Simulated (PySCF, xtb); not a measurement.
siletan-3-ol (C3H8OSi), SMILES OC1C[SiH2]C1.

xtb 6.7.1 with GFN2-xTB at its own geometry gives an orbital gap of 4.84 eV and a dipole moment of 1.69 D.

Coordinates come from a TPSSh-D3(BJ)/def2-SVP optimisation. The values are those of a single conformer.

Question: What does PBE/def2-TZVP (PySCF) give? (Estimate from the structure and the level; the computed values follow.)

Answer: gap 5.65 eV (levels -6.06 and -0.40 eV), dipole 1.30 D.
